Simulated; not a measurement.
Species: Ra. Configuration: [Rn] 7s2.

All-electron calculation, scalar-relativistic Kohn-Sham, LDA (Slater exchange, Perdew-Wang correlation), spin-polarised, spherical densities, point nucleus. Program: a radial shooting solver on a logarithmic mesh with Libxc functionals.

Energy parts (eV):
part                       energy
total                  -679237.83
kinetic                 785693.34
electron-nucleus      -1709235.45
Hartree                 255830.36
exchange-correlation    -11526.08

Orbitals (lengths in bohr, moments of r in powers of bohr):
| orbital | occ. | eigenvalue (eV) | <r^2> |
|---|---|---|---|
| 1s | 2 | -104165.2 | 0.0002961 |
| 2s | 2 | -19144.39 | 0.004451 |
| 2p | 6 | -16129.44 | 0.003898 |
| 3s | 2 | -4748.467 | 0.02854 |
| 3p | 6 | -3902.006 | 0.03015 |
| 3d | 10 | -3117.847 | 0.02503 |
| 4s | 2 | -1164.103 | 0.1335 |
| 4p | 6 | -887.2223 | 0.1546 |
| 4d | 10 | -592.0556 | 0.1702 |
| 4f | 14 | -272.7953 | 0.1773 |
| 5s | 2 | -242.5560 | 0.5974 |
| 5p | 6 | -159.6053 | 0.7653 |
| 5d | 10 | -69.2551 | 1.131 |
| 6s | 2 | -35.1891 | 3.123 |
| 6p | 6 | -16.7030 | 4.968 |
| 7s | 2 | -3.4209 | 24.72 |

The highest occupied level is 7s at -3.421 eV. Summed over all electrons, <r^2> = 108.5 bohr^2, which gives a Langevin (diamagnetic) susceptibility term of -85.9 x 10^-6 cm^3/mol.

Timing: the calculation behind this took 0.28 s (wall time) on one thread (processor not recorded).
